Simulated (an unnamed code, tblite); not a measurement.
Species of one formula, C₂H₉GeN (singlet), each relaxed with PBE-D4/def2-SVP in the unnamed code.

The xTB rows come from tblite. LC-ωPBE has ω = 0.4 bohr⁻¹. Correlated methods freeze 12 core orbitals; core or outer-core shells of Ge are correlated, in sets that lack core-valence functions.

Other spin states weren't relaxed.

A: GeH3(NHEt) (C₂H₉GeN)

Cartesian coordinates in Å:
```
C -0.191 -0.083 -0.767
C 0.001 -1.449 -1.424
Ge 0.250 1.419 1.644
N 0.046 -0.147 0.672
H 0.457 0.998 3.121
H 1.508 2.133 1.084
H -0.959 2.411 1.550
H -0.586 -0.816 1.128
H -1.205 0.314 -1.037
H 0.536 0.639 -1.202
H 1.018 -1.840 -1.219
H -0.145 -1.392 -2.522
H -0.730 -2.187 -1.029
```

B: Ge(NMe2)H3 (C2H9GeN)

```xyz
13

C     0.955   -1.043    0.467
C    -1.384   -0.546    0.057
Ge    0.417    1.590   -0.451
N    -0.064   -0.019    0.344
H     0.681   -1.763    1.273
H     1.930   -0.594    0.746
H     1.114   -1.647   -0.465
H    -2.135    0.271    0.033
H    -1.456   -1.101   -0.915
H    -1.697   -1.258    0.856
H     1.726    2.049    0.242
H    -0.751    2.576   -0.192
H     0.666    1.487   -1.994
```

C: GeH2Me(NHMe) (C2H9GeN)

```xyz
13

C     0.813    0.469   -2.072
C    -1.129   -0.622    1.781
Ge    0.676    0.552   -0.117
N    -0.754   -0.525    0.379
H     0.320    1.979    0.387
H     2.041    0.132    0.533
H     1.611    1.147   -2.432
H    -0.148    0.771   -2.531
H     1.058   -0.560   -2.401
H    -0.719   -1.448   -0.068
H    -0.403   -1.161    2.442
H    -1.253    0.397    2.207
H    -2.112   -1.131    1.891
```

Question: Estimate their order by electronic energy at ωB97M-V/def2-TZVP, counted from the lowest.

Answer: C (0.00) < A (0.25) < B (0.60), in eV.

Question: Do the other levels pick the same lowest one?

Answer: Not GFN1-xTB, GFN2-xTB. Energies above each level's lowest (eV):

```
                 level     A     B     C
              GFN1-xTB  0.00  0.69  0.20
              GFN2-xTB  0.00  0.11  0.20
             HF/STO-3G  0.32  0.48  0.00
           HF/def2-SVP  0.16  0.50  0.00
          HF/def2-TZVP  0.22  0.60  0.00
       PBE-D4/def2-SVP  0.17  0.45  0.00
      PBE-D4/def2-TZVP  0.25  0.57  0.00
   r2SCAN-D4/def2-TZVP  0.26  0.61  0.00
      PBE0-D4/def2-SVP  0.18  0.49  0.00
     PBE0-D4/def2-TZVP  0.25  0.59  0.00
CAM-B3LYP-D4/def2-TZVP  0.23  0.56  0.00
     LC-ωPBE/def2-TZVP  0.25  0.62  0.00
     ωB97M-V/def2-TZVP  0.25  0.60  0.00
          MP2/def2-SVP  0.15  0.49  0.00
         MP2/def2-TZVP  0.30  0.64  0.00
         CCSD/def2-SVP  0.13  0.45  0.00
      CCSD(T)/def2-SVP  0.12  0.44  0.00
```
Point groups (tolerance 0.1 Å): A not assigned, B Cs, C not assigned. From def2-SVP to def2-TZVP the PBE0 values move by up to 0.11 eV, so results in the small set are rough.

Time and hardware (inputs of 13 atoms): wall time on Intel Xeon Platinum 8259CL. PBE0-D4/def2-SVP single point in the unnamed code (3 runs), 2.3 to 3 s each on 2 threads; MP2/def2-TZVP single point in the unnamed code (3 runs), 4.2 to 6 s each on 2 threads; PBE0-D4/def2-TZVP single point in the unnamed code (3 runs), 4.3 to 7 s each on 2 threads; r2SCAN-D4/def2-TZVP single point in the unnamed code (3 runs), 5.5 to 6.5 s each on 2 threads; CCSD(T)/def2-SVP single point in the unnamed code (3 runs), 15 to 22 s each on 2 threads. The hosts were shared, and the unnamed code was a development build.
